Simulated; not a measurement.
VCl2(IH)2 (C6H8Cl2N4V), relaxed as a quartet with UKS r2SCAN-D4/def2-SVP, starting from the GFN2-xTB geometry. Force threshold 0.03 eV/Å.

Start:

```
atom    x (Å)    y (Å)    z (Å)
  V1  -0.4803   0.7081   1.5469
 Cl2  -2.0425  -0.8815   2.0658
 Cl3   0.9457   2.4930   1.4590
  C4  -1.1790   1.0094  -0.2463
  N5  -0.8222   1.9815  -1.1075
  C6  -1.6019   1.9496  -2.2308
  C7  -2.4733   0.9228  -2.0680
  N8  -2.1947   0.3635  -0.8512
  H9  -0.0787   2.6333  -0.8852
 H10  -1.4866   2.6399  -3.0411
 H11  -3.2499   0.5633  -2.7115
 H12  -2.6717  -0.4084  -0.4005
 C13   0.9030  -0.6004   1.1367
 N14   0.7966  -1.9417   1.1939
 C15   2.0015  -2.5390   0.9451
 C16   2.8906  -1.5386   0.7237
 N17   2.1970  -0.3659   0.8436
 H18  -0.0860  -2.3879   1.4157
 H19   2.1376  -3.6010   0.9471
 H20   3.9363  -1.5772   0.4971
 H21   2.5585   0.5773   0.7675
```

**Question.** Estimate the energy that the relaxation releases and the steps that it takes.

**Answer.** 0.40 eV, in 5 steps; 19 s on 8 threads of Intel Xeon 6975P-C on a shared host. No frequencies were taken in this run, so the end may be a saddle point.

**Question.** Does the start keep its bonding and symmetry?

**Answer.** By distances, no bond broke or formed. The bond that changes most is V1–C13, from 1.95 to 2.07 Å (atoms count from 1). Point group C2 at the start, C2v at the end, both within 0.05 Å; within 0.015 Å the end is C2.

**Question.** Predict the relaxed structure.

**Answer.** 
```xyz
21

V    -0.519    0.766    1.671
Cl   -2.123   -0.955    2.103
Cl    1.017    2.586    1.458
C    -1.264    1.084   -0.230
N    -0.877    2.016   -1.138
C    -1.612    1.946   -2.304
C    -2.507    0.924   -2.126
N    -2.270    0.426   -0.862
H    -0.129    2.666   -0.894
H    -1.452    2.610   -3.150
H    -3.273    0.529   -2.789
H    -2.754   -0.328   -0.373
C     0.951   -0.622    1.239
N     0.850   -1.976    1.226
C     2.045   -2.586    0.908
C     2.946   -1.573    0.711
N     2.252   -0.399    0.920
H    -0.046   -2.408    1.456
H     2.167   -3.665    0.848
H     4.001   -1.603    0.446
H     2.597    0.560    0.881
```
Bond lengths: 8 × C–N 1.36 to 1.38 Å; 2 × Cl–V 2.39 Å; 2 × C–C 1.37 Å; 2 × C–V 2.07 Å; 4 × H–N 1.02 Å; 4 × C–H 1.09 Å.
